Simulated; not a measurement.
`B[SiH2]O[SiH2]F` + `CC[SiH2]F` → `F[SiH2][SiH2]F` + `B[SiH2]OCC`  (redistribution)

Isolated molecules relaxed with PBE0-D4/def2-TZVP; ΔE leaves out vibrations. CCSD(T)/CBS adds triple-zeta CCSD(T) − MP2 to the extrapolated MP2 energy (def2 sets, frozen cores). This one scheme is used for every species. DFT in def2-TZVPP. One conformer a species, not always the lowest.

`B[SiH2]O[SiH2]F`:

Z-matrix (Å, degrees):
```
Si
O 1 1.651
B 1 2.004 2 114.9
H 1 1.491 2 107.4 3 121.5
H 1 1.490 2 108.1 3 -122.4
Si 2 1.615 1 144.6 3 11.0
H 3 1.196 1 123.9 2 1.0
H 3 1.197 1 118.6 2 -179.3
F 6 1.596 2 109.6 1 53.8
H 6 1.480 2 110.9 1 -63.8
H 6 1.476 2 108.8 1 171.4
```

`CC[SiH2]F`:

Z-matrix (Å, degrees):
```
C
C 1 1.527
H 1 1.092 2 111.3
H 1 1.093 2 111.5 3 120.1
H 1 1.093 2 111.4 3 -119.8
Si 2 1.859 1 114.0 3 60.3
H 2 1.097 1 110.7 3 -178.9
H 2 1.096 1 110.7 3 -61.9
F 6 1.606 2 109.3 1 -59.8
H 6 1.486 2 111.3 1 58.2
H 6 1.486 2 111.7 1 -178.5
```

`F[SiH2][SiH2]F`:

Cartesian coordinates in Å:
```
F 0.777 -2.025 -0.645
Si 1.045 -0.522 -0.144
Si -1.045 0.522 0.144
F -0.777 2.026 0.644
H 1.807 -0.589 1.130
H 1.868 0.167 -1.170
H -1.807 0.588 -1.129
H -1.868 -0.166 1.171
```

`B[SiH2]OCC`:

Cartesian coordinates in Å:
```
B -1.375 1.201 -1.933
Si -0.435 1.629 -0.213
O -0.103 0.345 0.767
C 0.718 -0.727 0.347
C 0.711 -1.806 1.401
H -1.560 0.093 -2.345
H -1.764 2.105 -2.616
H -1.250 2.558 0.615
H 0.834 2.332 -0.596
H 1.742 -0.365 0.179
H 0.354 -1.130 -0.609
H 1.081 -1.414 2.350
H 1.348 -2.640 1.097
H -0.302 -2.182 1.557
```

| level | ΔE (kcal/mol) |
| --- | --- |
| ωB97X-V | 53.2 |
| SCS-MP2/def2-TZVPP | 57.6 |

Question: What does CCSD(T)/CBS give? (An estimate is asked.)

Answer: The calculation gave: +56.0 kcal/mol. The listed levels differ from it by -2.8, 1.6 kcal/mol.

Largest T1 diagnostic among the species: 0.012.

From PBE to PBE0 (25 % exact exchange), in def2-TZVPP and without D4, ΔE moves by +2.9 kcal/mol. The D4 term adds +0.7 kcal/mol with B3LYP and +0.4 kcal/mol with PBE0; it sums over pairs of atoms, weighted by their polarisabilities, and B3LYP, whose exchange is more repulsive, gets the larger term.

B3LYP here is the variant with VWN-RPA as its local correlation; programs differ in this.

CCSD(T)/CBS has its own doubt, a few kJ/mol and more with outer-core shells, so smaller differences from it don't rank the levels.

Wall-clock times of runs on species here (8 to 14 atoms): PBE0-D4/def2-TZVPP single point (4 runs), 2.9 to 3.7 s each on 2 to 4 threads; wB97X-V/def2-TZVPP single point (4 runs), 6.5 to 10 s each on 2 to 4 threads; PBE0-D4/def2-TZVP relaxation (4 runs), 22 to 80 s each on 2 to 4 threads, plus one NVIDIA H100 GPU for one of the runs; CCSD(T)/def2-TZVPP single point (4 runs), 4.5 s to 5.1 min each on 2 to 4 threads, plus one NVIDIA H100 GPU for 2 of the runs; PBE0-D4/def2-TZVP vibrational analysis (2 runs), 1.7 to 3.8 min each on 2 to 4 threads, plus one NVIDIA H100 GPU for one of the runs. They ran on AMD EPYC 7R13 or Arm Neoverse V2 (where recorded). Some hosts and some GPUs were shared with other jobs. The program was a development build.
